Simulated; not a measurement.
Reactions of `[NH2][Nb](=[O])([OH])[F]`.

Isolated molecules relaxed with PBE0-D4/def2-TZVP; ΔE leaves out vibrations. CCSD(T)/CBS adds triple-zeta CCSD(T) − MP2 to the extrapolated MP2 energy (def2 sets, frozen cores). This one scheme is used for every species. DFT in def2-TZVPP. B3LYP here is the variant with VWN-RPA as its local correlation; programs differ in this. def2 core potentials past Kr. For Nb, Sc outer-core shells are correlated without core-valence functions, which leaves a few kJ/mol of doubt a bond. Scalar relativity is left out up to krypton. Each species was taken in one conformer, which may not be the lowest.

```json
{"reaction": "`[NH2][Nb](=[O])([OH])[F]` + `[OH][Sc]([OH])[Cl]` → `[NH2][Nb](=[O])([OH])[OH]` + `[OH][Sc]([F])[Cl]`", "B3LYP-D4 (kJ/mol)": "12", "r2SCAN-D4 (kJ/mol)": "12", "PBE0-D4 (kJ/mol)": "11", "CCSD(T)/CBS(def2) (kJ/mol)": "14"}
{"reaction": "`[NH2][Nb](=[O])([OH])[F]` + `OCBF` → `[O]=[Nb]([OH])([OH])[F]` + `NCBF`", "B3LYP-D4 (kJ/mol)": "-59", "r2SCAN-D4 (kJ/mol)": "-62", "PBE0-D4 (kJ/mol)": "-60", "CCSD(T)/CBS(def2) (kJ/mol)": "-59"}
{"reaction": "`[NH2][Nb](=[O])([OH])[F]` + CH₄ → `[CH3][Nb]([NH2])(=[O])[OH]` + H–F", "B3LYP-D4 (kJ/mol)": "197", "r2SCAN-D4 (kJ/mol)": "201", "PBE0-D4 (kJ/mol)": "188", "CCSD(T)/CBS(def2) (kJ/mol)": "179"}
{"reaction": "`[NH2][Nb](=[O])([OH])[F]` + `N=CCCl` → `[NH2][Nb](=[O])([OH])[Cl]` + `N=CCF`", "B3LYP-D4 (kJ/mol)": "34", "r2SCAN-D4 (kJ/mol)": "34", "PBE0-D4 (kJ/mol)": "34", "CCSD(T)/CBS(def2) (kJ/mol)": "34"}
```

Largest T1 diagnostic: 0.022, for `[O]=[Nb]([OH])([OH])[F]`.

Wall-clock times of runs on species here (2 to 11 atoms): PBE0-D4/def2-TZVPP single point (13 runs), 0.15 to 9 s each; r2SCAN-D4/def2-TZVPP single point (13 runs), 0.5 to 13 s each; PBE0-D4/def2-TZVP relaxation (13 runs), 0.76 s to 3.2 min each; PBE0-D4/def2-TZVP vibrational analysis (11 runs), 1.2 s to 3.2 min each. They ran on 2 to 4 threads of various AMD EPYC and Arm Neoverse processors (where recorded). Some hosts were shared, and the program was a development build.
